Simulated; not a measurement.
Species: CH4AlO, SMILES `[CH3][Al-][OH]` (charge -1, multiplicity 3).

Task: Give a relaxed geometry from the program with PBE0-D3(BJ)/def2-TZVPD.

Result: Several could match; the one computed here: the end point of this relaxation (other conformers can exist; outside a Z-matrix the atoms follow the SMILES, hydrogens last).
Z-matrix (Å, degrees):
```
C
H 1 1.0951
H 1 1.0958 2 108.10
H 1 1.0959 2 107.88 3 117.08
Al 1 2.0195 2 109.93 4 121.05
O 5 1.7785 1 116.16 2 178.03
H 6 0.9569 5 110.90 1 -104.88
```
